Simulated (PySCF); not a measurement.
**Finite-field polarisability of Tl+ (thallium, charge +1)**

[Xe] 4f14 5d10 6s2, closed-shell 1S. All numbers are calculated (PySCF 2.14, the spin-free X2C one-electron Hamiltonian (Gaussian nucleus), in ANO-RCC-VTZP (8s7p5d3f2g, 93 functions)). Frozen: [Xe] 4f14 5d10. Energy changes in a uniform field (μhartree):

```tsv
axis	F (au)	HF	MP2	CCSD	CCSD(T)
x	0.0029	-99.987	-97.469	-96.142	-96.142
x	0.0058	-399.997	-389.927	-384.622	-384.622
```

(1) Derive α along x at CCSD(T) from the two fields.

(2) And the mean polarisability at each level?

The basis has no added diffuse functions, which lowers α.

## Answers

(1) With ΔE = −αF²/2 − γF⁴/24, α = −(16 ΔE(F) − ΔE(2F))/(6F²) = 22.86 bohr³.

(2) HF 23.78, MP2 23.18, CCSD 22.86, CCSD(T) 22.86 bohr³.
